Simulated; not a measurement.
Reactions of CH5BTe (`CB[TeH]`).

Gas-phase electronic energies from the program, PBE0-D4/def2-TZVP geometries. CCSD(T)/CBS is the MP2 limit (def2-TZVPP, def2-QZVPP) plus CCSD(T) − MP2 in def2-TZVPP, frozen cores. This one scheme is used for every species. DFT in def2-TZVPP. def2 core potentials past Kr. For Ge, Na, Te outer-core shells are correlated without core-valence functions, which leaves a few kJ/mol of doubt a bond. Scalar relativity is left out up to krypton. One conformer a species, not always the lowest.

```
                                                                reaction  MP2/CBS(def2) (kJ/mol)  ωB97X-V (kJ/mol)  PBE-D4 (kJ/mol)  CCSD(T)/CBS(def2) (kJ/mol)
                          `CB[TeH]` + `[Na][SH]` → `C[S][Na]` + `B[TeH]`                      91                88               86                          89
`CB[TeH]` + `[OH][Al]([F])[SiH3]` → `C[BH][Al]([OH])[F]` + `[SiH3][TeH]`                      59                55               66                          60
                                   `CB[TeH]` + CH₃NH₂ → `NCB[TeH]` + CH₄                       1                 2                2                           2
                                      `CB[TeH]` + HCl → `ClB[TeH]` + CH₄                     -85               -81              -84                         -80
                         `CB[TeH]` + `[SH][GeH3]` → `CB[S][GeH3]` + H₂Te                     -14               -23              -19                         -16
                                    `CB[TeH]` + `CNC` → `CBN(C)C` + H₂Te                     -68               -77              -71                         -72
               `CB[TeH]` + `COC([SiH3])=S` → `COC(=S)[TeH]` + `CB[SiH3]`                     111               107               97                         110
                    `CB[TeH]` + `O[CH2][ZnH]` → `C[BH][ZnH]` + `OC[TeH]`                     105                94               96                          98
                           `CB[TeH]` + `CC[Te]C` → `CB[Te]C` + `CC[TeH]`                       1                 1                0                           1
                        `CB[TeH]` + `O[SiH2]F` → `O[SiH](F)[TeH]` + `BC`                      23                17               22                          25
```

Largest T1 diagnostic: 0.017, for `COC([SiH3])=S`.

Wall-clock times of runs on species here (2 to 15 atoms): PBE-D4/def2-TZVPP single point (29 runs), 0.25 to 5.5 s each on 2 to 4 threads; CCSD(T)/def2-QZVPP single point (6 runs), 0.95 s to 7.5 min each on 2 threads, plus one NVIDIA H100 GPU for one of the runs; MP2/def2-QZVPP single point (21 runs), 4.9 to 25 s each on 2 to 4 threads, plus one NVIDIA H100 GPU for one of the runs; PBE0-D4/def2-TZVP vibrational analysis (25 runs), 1.5 s to 2.5 min each on 2 to 4 threads, plus one NVIDIA H100 GPU for one of the runs. They ran on various Arm Neoverse and Intel Xeon processors (where recorded). Some hosts and some GPUs were shared with other jobs. The program was a development build.
